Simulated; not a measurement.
Values are calculated unless marked as measured or tabulated.
Problem. All-electron atom: Fm77+ in [Ar] 3d5. Code: a radial shooting solver on a logarithmic mesh with Libxc functionals. Model: non-relativistic Kohn-Sham, LB94 model potential, spin-polarised, spherical densities, point nucleus; open shells are filled with parallel spins first (spin-orbit coupling, left out, can overturn this in heavy ions); relativity is left out, which matters for an element this heavy. Some entries of the table are withheld. Estimate them.

orbital,occ.,eigenvalue (eV),r(max) (bohr)
1s down,1,-125836.1,0.01004
1s up,1,-125834.6,0.01004
2s up,1,-27103.14,0.05401
2s down,1,-27096.06,0.05399
2p up,3,-26529.46,(1)
2p down,3,-26527.98,(2)
3s up,1,-10844.28,(3)
3s down,1,-10805.76,(4)
3p up,3,-10592.11,0.1321
3p down,3,-10550.41,0.1322
3d up,5,(5),0.1016
3d down,0,(6),0.1014

Solution. 
(1) 2p up r(max) (bohr): 0.04174
(2) 2p down r(max) (bohr): 0.04173
(3) 3s up r(max) (bohr): 0.1417
(4) 3s down r(max) (bohr): 0.1418
(5) 3d up eigenvalue (eV): -10162.07
(6) 3d down eigenvalue (eV): -10120.89

Timing: the run behind this took 0.1 s of wall time on one thread (processor not recorded).
